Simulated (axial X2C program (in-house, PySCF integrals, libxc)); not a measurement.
What spin–orbit coupling does to RaO

All values were computed with an axial X2C code built on PySCF integrals. Spin-free means the one-electron spin-free X2C Hamiltonian; two-component (2c) means X2C with spin–orbit coupling and atomic mean-field two-electron Coulomb and Gaunt terms, so the difference of the two also holds small scalar two-electron terms. Basis: Ra dyall-v3z [15s17p11d7f], O dyall-v3z [6s5p2d1f] (cores contracted in-house); Gaussian nuclei, density fitting, unrestricted open shells. Masses: Ra 226.025 u, O 15.995 u.

Spin-free state: M_S = 0, Λ = 0 (closed shell); fragments Ra + O.

```
    level  Re (Å)  ωe (cm⁻¹)  De (eV)  μ (D)
     PBE0   2.024      651.5    4.481  -8.03
       HF   2.021      671.9    1.006  -9.77
    PBE50   2.002      684.6    3.938  -8.58
BHandHLYP   2.024      661.3    3.543  -8.84
```

Dipoles are positive if O is the positive end.

Two-component determinant lowest at the distance of the search:

Ω = 0 (closed shell); fragments Ra + O.

```json
{"level": "PBE0", "Re (Å)": "2.021", "ωe (cm⁻¹)": "656.8", "De (eV)": "4.530", "μ (D)": "-7.95"}
{"level": "HF", "Re (Å)": "2.019", "ωe (cm⁻¹)": "677.7", "De (eV)": "1.055", "μ (D)": "-9.66"}
{"level": "PBE50", "Re (Å)": "2.000", "ωe (cm⁻¹)": "689.8", "De (eV)": "3.983", "μ (D)": "-8.49"}
{"level": "BHandHLYP", "Re (Å)": "2.022", "ωe (cm⁻¹)": "667.0", "De (eV)": "3.597", "μ (D)": "-8.75"}
```

(1) From the two tables, how do the constants change at the PBE0 level (2c against spin-free)?

The state is a single determinant with fixed occupations, the lowest that a limited PBE0 search found. Closed shells are restricted here (equal orbitals for both partners); the stretched side of such a curve lies too high. De is counted from the lowest determinant-based energies of the atoms at the same level, without counterpoise correction. The 2c atoms are single determinants rather than J levels; their spin–orbit lowering is only partly caught, and De is too large by that part. This holds for PBE0, PBE50, BHandHLYP. The functionals have no current-density term, which raises determinants with orbital currents, atoms included.

Results:

(1) At the PBE0 level Re drops by 0.003 Å and ωe increases by 5.3 cm⁻¹; De is not compared, since the atomic limits differ or miss part of their spin–orbit lowering.

Run times: 8 timed runs behind this (inputs of 2 atoms) needed 6.3 to 16 s of wall time each (median 11 s), on one thread of Arm Neoverse N1. The hosts were shared with other jobs.
